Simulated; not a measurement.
CH₄BFO, singlet: a trajectory.

The input file, in.yaml:

```yaml
crystal:
  periodic: [false, false, false]
  atoms:
    - {symbol: B, position_ang: [-0.697901, -0.021489, -0.266792]}
    - {symbol: C, position_ang: [0.555944, 0.274647, 0.624520]}
    - {symbol: O, position_ang: [-0.706250, -0.738013, -1.415638]}
    - {symbol: H, position_ang: [0.158891, -1.071087, -1.659433]}
    - {symbol: F, position_ang: [-1.882970, 0.459389, 0.106550]}
    - {symbol: H, position_ang: [1.486519, -0.154848, 0.249093]}
    - {symbol: H, position_ang: [0.695349, 1.355228, 0.723951]}
    - {symbol: H, position_ang: [0.390521, -0.103727, 1.637648]}
basis:
  gaussian: {orbitals: def2-SVP}
hamiltonian: {xc: pbe0, dispersion: d4}
md: {n_steps: 30, timestep: -0.5, temperature: 1000, ensemble: nve, seed: 812, initial_velocities: maxwell_boltzmann}
```

Launched with

```bash
dft run in.yaml --threads 2 --pin off --events-out ev --progress --plain --max-ram 4352MiB
```

Output of the program:

```
Error: invalid value for `md.timestep`: must be finite and > 0; got -0.5 fs
```

Hardware: 2 CPU threads of an Arm Neoverse V2, shared host. Wall time about 0.05 s.


The program refused the input. A timestep must be positive.